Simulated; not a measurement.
Reactions of BBrFH$_{3}$OSi (`O[SiH2]B(F)Br`).

Computed with an electronic-structure code on PBE0-D4/def2-TZVP structures; ΔE is electronic, products minus reactants. CCSD(T)/CBS is the MP2 limit (def2-TZVPP, def2-QZVPP) plus CCSD(T) − MP2 in def2-TZVPP, frozen cores. This one scheme is used for every species. DFT in def2-TZVPP. B3LYP here is the variant with VWN-RPA as its local correlation; programs differ in this. Open shells (•) are unrestricted, without spin–orbit coupling. For Br outer-core shells are correlated without core-valence functions, which leaves a few kJ/mol of doubt a bond. Scalar relativity is left out up to krypton. One conformer a species, not always the lowest.

```
                                                           reaction  B3LYP-D4 (eV)
       `O[SiH2]B(F)Br` + `[OH][AlH2]` → `O[SiH2][O][AlH2]` + `FBBr`          -1.60
`O[SiH2]B(F)Br` + `N[SiH2][SiH3]` → `O[SiH2]N[SiH2][SiH3]` + `FBBr`          -1.03
                     `O[SiH2]B(F)Br` + HCl → `FB(Cl)Br` + `O[SiH3]`          -0.98
                        `O[SiH2]B(F)Br` + H₂ → `FB([SiH3])Br` + H₂O           0.67
                             `O[SiH2]B(F)Br` → `OB(F)Br` + `[SiH2]`           1.68
                       `O[SiH2]B(F)Br` + CH₄ → `CB(F)[SiH2]O` + HBr           0.94
                           `O[SiH2]B(F)Br` → `F[B]Br`• + `O[SiH2]`•           3.70
                      `O[SiH2]B(F)Br` + H₂O → `OB(F)Br` + `O[SiH3]`          -1.60
                      `O[SiH2]B(F)Br` + HCl → `O[SiH2]B(F)Cl` + HBr          -0.11
                      `O[SiH2]B(F)Br` + NH₃ → `NB(F)Br` + `O[SiH3]`          -1.46
```

(1) Give the CCSD(T)/CBS values in the same order. (An estimate is asked.)

Largest T1 diagnostic: 0.015, for `O[SiH2]`•.

Results:

(1) The program gave: -1.61, -1.06, -0.97, 0.64, 1.74, 0.96, 3.91, -1.55, -0.07, -1.43 eV.

Wall-clock times of runs on species here (2 to 14 atoms): PBE0-D4/def2-TZVPP single point (22 runs), 0.05 to 7.5 s each on 2 to 4 threads, plus one NVIDIA H100 GPU for one of the runs; PBE0-D4/def2-TZVP vibrational analysis (19 runs), 0.15 s to 2.8 min each on 2 to 4 threads. They ran on various AMD EPYC, Arm Neoverse and Intel Xeon processors (where recorded). Some hosts and some GPUs were shared, so the times are rough. The program was a development build.
